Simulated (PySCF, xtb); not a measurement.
Ga(H)(F)2(AsH3) (AsF₂GaH₄), SMILES [AsH3].[F][GaH][F] (of its parts, which are bonded in the computed structure), neutral, multiplicity 1.

Harmonic wavenumbers (cm⁻¹) from GFN2-xTB (xtb) at its own minimum, in rising order: 27, 84, 84, 119, 134, 137, 165, 404, 449, 467, 482, 936, 986, 1008, 1907, 1920, 1942, 2019.

Problem. What does B3LYP-D3(BJ)/def2-SVP (PySCF) give at its own minimum? (Estimate from the structure and the level; the computed values follow.)

Solution. 36, 78, 92, 142, 199, 294, 297, 526, 595, 664, 694, 913, 1011, 1012, 2027, 2251, 2270, 2286. Paired by order, the mean absolute difference is 121 cm⁻¹ and the zero-point energies are 19.0 and 22.0 kcal/mol.
